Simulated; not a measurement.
Reaction (substitution at a C–Ga bond): `C[O][Ga]([OH])[CH2][SiH3]` + `[CH3][AlH][OH]` → `[CH3][AlH][O]C[SiH3]` + `C[O][GaH][OH]`

Program: an electronic-structure code. Geometries: PBE0-D4/def2-TZVP. ΔE: electronic, gas phase. CCSD(T)/CBS adds triple-zeta CCSD(T) − MP2 to the extrapolated MP2 energy (def2 sets, frozen cores). For Ga outer-core shells are correlated without core-valence functions, which leaves a few kJ/mol of doubt a bond. Scalar relativity is left out up to krypton. One conformer a species, not always the lowest.

`C[O][Ga]([OH])[CH2][SiH3]`:

Cartesian coordinates in Å:
```
C -0.530 -2.652 -1.018
O -0.856 -1.459 -0.357
Ga 0.361 -0.378 0.377
O 2.075 -0.868 0.245
C -0.175 1.262 1.263
Si -0.261 2.747 0.130
H 0.225 -2.511 -1.804
H -0.158 -3.422 -0.328
H -1.430 -3.047 -1.498
H 2.215 -1.700 -0.211
H 0.541 1.462 2.065
H -1.158 1.093 1.711
H 1.071 3.007 -0.479
H -1.235 2.501 -0.967
H -0.685 3.966 0.871
```

`[CH3][AlH][OH]`:

```xyz
8

C     0.611   -0.192    1.094
Al   -0.541   -0.128   -0.467
O    -0.104    0.930   -1.725
H     0.074    0.135    1.991
H     1.490    0.445    0.978
H     0.952   -1.213    1.292
H    -1.860   -0.997   -0.639
H    -0.622    1.019   -2.523
```

`[CH3][AlH][O]C[SiH3]`:

Z-matrix (Å, degrees):
```
C
Al 1 1.939
H 1 1.095 2 111.0
H 1 1.095 2 111.2 3 -118.3
H 1 1.092 2 111.9 3 120.7
O 2 1.696 1 117.8 3 -119.5
H 2 1.588 1 125.4 3 60.7
C 6 1.406 2 132.7 1 177.3
Si 8 1.891 6 109.8 2 -112.0
H 8 1.100 6 112.2 2 9.8
H 8 1.098 6 109.6 2 127.6
H 9 1.489 8 109.0 6 59.7
H 9 1.486 8 110.4 6 -59.7
H 9 1.490 8 110.5 6 179.4
```

`C[O][GaH][OH]`:

```xyz
9

C    -0.764   -0.203    1.300
O     0.520   -0.539    0.828
Ga    1.087   -0.127   -0.798
O    -0.141    0.752   -1.753
H    -1.306   -1.116    1.573
H    -1.363    0.343    0.564
H    -0.675    0.418    2.198
H     2.504   -0.518   -1.275
H     0.139    0.989   -2.638
```

```tsv
species	CCSD/def2-TZVPP energy (Eh)
`C[O][Ga]([OH])[CH2][SiH3]`	-2444.27815
`[CH3][AlH][OH]`	-358.21178
`[CH3][AlH][O]C[SiH3]`	-687.66432
`C[O][GaH][OH]`	-2114.77969
```

**Question.** Work out ΔE.

**Answer.** ΔE = (-687.66432) + (-2114.77969) − (-2444.27815) − (-358.21178) = 0.04592 Eh = +120.6 kJ/mol. CCSD(T)/CBS gives +127.2 kJ/mol.

Largest T1 diagnostic among the species: 0.015.

From PBE to PBE0 (25 % exact exchange), in def2-TZVPP and without D4, ΔE moves by +4.7 kJ/mol. In def2-TZVPP, CCSD(T) changes the Hartree–Fock value by +17.0 kJ/mol (the triples alone add +1.3 kJ/mol) and MP2 changes it by +26.8 kJ/mol.

Wall-clock times of runs on species here (8 to 15 atoms): PBE0-D4/def2-TZVPP single point (4 runs), 2.7 to 4.5 s each on 2 to 4 threads, plus one NVIDIA H100 GPU for one of the runs; CCSD(T)/def2-TZVPP single point (4 runs), 7.5 s to 17 min each on 2 to 4 threads, plus one NVIDIA H100 GPU for 2 of the runs; PBE0-D4/def2-TZVP relaxation (4 runs), 19 to 57 s each on 2 to 4 threads, plus one NVIDIA H100 GPU for 2 of the runs; PBE0-D4/def2-TZVP vibrational analysis (3 runs), 98 s to 2.4 min each on 2 threads, plus one NVIDIA H100 GPU for 2 of the runs. They ran on AMD EPYC 7R13 or Arm Neoverse V1 (where recorded). Some hosts and some GPUs were shared with other jobs. The program was a development build.
